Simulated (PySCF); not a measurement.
# Correlation energy of Ra²⁺ (radium, charge +2)

[Rn], closed-shell 1S. Computed with PySCF 2.14 in aug-cc-pwCVTZ-X2C (12s11p9d5f, 125 functions), with scalar relativity by spin-free X2C-1e. Frozen: [Xe] 4f14 5d10; 8 electrons correlated.

```
  level  correlation energy (mhartree)
   CCSD                        -146.95
    (T)                          -3.54
CCSD(T)                        -150.49
```

Diagnostics: T1 = 0.0024, D1 = 0.0054, largest double amplitude 0.021.

Cost of the coupled-cluster step: about 4 core-seconds, for 8 correlated electrons.
